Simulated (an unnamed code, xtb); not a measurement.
# Ranking isomers of CH5NSSn

5 gas-phase structures of CH5NSSn, from a drawn sample of its isomers (lower ones may exist). Each was relaxed with GFN2-xTB; where two conformers were screened, the lower at r2SCAN-D4/def2-SVP is listed:

A. `C[S][Sn][NH2]`, a singlet
B. `C[NH][Sn][SH]`, a singlet
C. `N[CH2][Sn][SH]`, a singlet
D. `NC[S][SnH]`, a singlet
E. `CN[S][SnH]`, a singlet

Make a reasoned guess at their ranking by r2SCAN-D4/def2-SVP single-point energy.

Calculated order at r2SCAN-D4/def2-SVP: A (0.0), B (0.9), C (72.7), D (88.7), E (153.0) kJ/mol. Less than 1 kcal/mol parts A and B, so the order within that pair means little.

Energies above the lowest of each column, in kJ/mol; the last columns are at PBE0-D4/def2-SVP geometries and were run for some of them only (a dash: not run or not comparable):

```json
{"structure": "A", "GFN2-xTB": "24.1", "HF/STO-3G": "4.1", "r2SCAN-D4/def2-SVP": "0.0", "PBE0-D4/def2-SVP": "1.3", "CCSD(T)/def2-SVP + ΔMP2/def2-TZVPP": "0.0"}
{"structure": "B", "GFN2-xTB": "0.0", "HF/STO-3G": "0.0", "r2SCAN-D4/def2-SVP": "0.9", "PBE0-D4/def2-SVP": "0.0", "CCSD(T)/def2-SVP + ΔMP2/def2-TZVPP": "10.7"}
{"structure": "C", "GFN2-xTB": "98.7", "HF/STO-3G": "110.8", "r2SCAN-D4/def2-SVP": "72.7", "PBE0-D4/def2-SVP": "–", "CCSD(T)/def2-SVP + ΔMP2/def2-TZVPP": "–"}
{"structure": "D", "GFN2-xTB": "54.2", "HF/STO-3G": "175.4", "r2SCAN-D4/def2-SVP": "88.7", "PBE0-D4/def2-SVP": "–", "CCSD(T)/def2-SVP + ΔMP2/def2-TZVPP": "–"}
{"structure": "E", "GFN2-xTB": "73.1", "HF/STO-3G": "155.0", "r2SCAN-D4/def2-SVP": "153.0", "PBE0-D4/def2-SVP": "–", "CCSD(T)/def2-SVP + ΔMP2/def2-TZVPP": "–"}
```

CCSD(T)/def2-SVP + ΔMP2/def2-TZVPP puts A lowest of those it was run on; GFN2-xTB picks B, HF/STO-3G picks B, PBE0-D4/def2-SVP picks B. Flexible structures stand in one conformer each, not always the lowest. Frequencies (PBE0-D4/def2-SVP) were run for A, B alone. The ΔMP2 step shifts differences by up to 15.6 kJ/mol, which makes them less sure. Atoms past krypton carry core potentials in the def2 sets, without spin–orbit terms. ΔMP2 is the change of the MP2 energy from the smaller to the larger basis.

Over these structures GFN2-xTB departs from r2SCAN-D4/def2-SVP by 35.3 kJ/mol on average once a common shift is removed. The r2SCAN-D4/def2-SVP energy: about 1.6 s on a shared host (unnamed code, xtb 6.7.1).

Hardware used for the timed runs behind this: 2 threads of Arm Neoverse V2. The machines were shared, and the unnamed code was a development build.
